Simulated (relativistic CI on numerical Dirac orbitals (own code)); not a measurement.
## Slater and spin-orbit integrals, Rg XXIV

Method of calculation: Dirac-Coulomb-Breit CI, KLI orbitals optimised for each configuration, model QED (radiative potential, 1s self-energy scaled to tabulated hydrogen-like ionisation energies up to Z = 110 and extrapolated), unscaled Slater integrals (own radial code, finite nucleus).

Slater integrals F^k, G^k are unscaled and averaged over j, outside the closed core [Kr] 4d10 4f14 5p6 5d10; ζ comes from projecting the Hamiltonian with its Breit term on Σ l·s of the shell.

- 5s2 5f8 6s2: F^2(5f,5f) = 159110, F^4(5f,5f) = 107970, F^6(5f,5f) = 81105, ζ(5f) = 15580 cm⁻¹; <r>(5f) = 0.6436, <r^2>(5f) = 0.4715 (bohr units).
- 5s2 5f10: F^2(5f,5f) = 158080, F^4(5f,5f) = 107230, F^6(5f,5f) = 80529, ζ(5f) = 15191 cm⁻¹; <r>(5f) = 0.6482, <r^2>(5f) = 0.4782 (bohr units).
- 5s2 5f9 6s: F^2(5f,5f) = 158580, F^4(5f,5f) = 107590, F^6(5f,5f) = 80808, ζ(5f) = 15385, G^3(5f,6s) = 61482 cm⁻¹; <r>(5f) = 0.646, <r^2>(5f) = 0.4749, <r>(6s) = 0.8468, <r^2>(6s) = 0.7947 (bohr units).

Averages of the first 7 configurations, taken without configuration mixing, which lowers the lowest level and can move excited configurations by several eV; other configurations of the list can lie among them:

| Configuration | Parity | States | Average energy above the lowest level (eV) |
| --- | --- | --- | --- |
| 5s2 5f8 6s2 | even | 3003 | 23.4 |
| 5s2 5f10 | even | 1001 | 74.6 |
| 5s2 5f9 6s | odd | 4004 | 47.7 |
| 5s2 5f7 6s2 7s | odd | 6864 | 241.9 |
| 5s 5f9 6s2 | odd | 4004 | 742.4 |
| 5s 5f10 6s | even | 4004 | 764.3 |
| 5f10 6s2 | even | 1001 | 1466.0 |

The run behind this needed 1.5 s of wall time on one thread (processor not recorded).
